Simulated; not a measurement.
Reactions of C2H6F2OSi, SMILES `C[SiH2]OC(F)F`.

Isolated molecules relaxed with PBE0-D4/def2-TZVP; ΔE leaves out vibrations. CCSD(T)/CBS adds triple-zeta CCSD(T) − MP2 to the extrapolated MP2 energy (def2 sets, frozen cores). This one scheme is used for every species. For Se outer-core shells are correlated without core-valence functions, which leaves a few kJ/mol of doubt a bond. Scalar relativity is left out up to krypton. Each species was taken in one conformer, which may not be the lowest.

Q: Order these by ΔE at CCSD(T)/CBS, lowest first. (Best estimate.)
A. `C[SiH2]OC(F)F` + `OC(F)CF` → `FCC(F)OC(F)F` + `C[SiH2]O`
B. `C[SiH2]OC(F)F` + `N=CF` → `C[SiH2]/N=C/F` + `OC(F)F`
C. `C[SiH2]OC(F)F` + `FB(F)[SeH]` → `C[Se]B(F)F` + `FC(F)O[SiH3]`
D. `C[SiH2]OC(F)F` + CH₃OH → `COC(F)F` + `C[SiH2]O`
E. `C[SiH2]OC(F)F` + `SS` → `C[SiH2]SS` + `OC(F)F`

A: D (-2.3 kcal/mol), A (+2.6 kcal/mol), E (+5.1 kcal/mol), B (+7.7 kcal/mol), C (+11.7 kcal/mol).

Largest T1 diagnostic: 0.013, for `N=CF`.

Wall times of runs on species here: PBE0-D4/def2-TZVP vibrational analysis (12 runs), 11 s to 3.6 min each. They ran on 2 to 4 threads of various AMD EPYC, Arm Neoverse and Intel Xeon processors (where recorded), plus one NVIDIA H100 GPU for one of the runs. Some shared hosts and GPUs; development build.
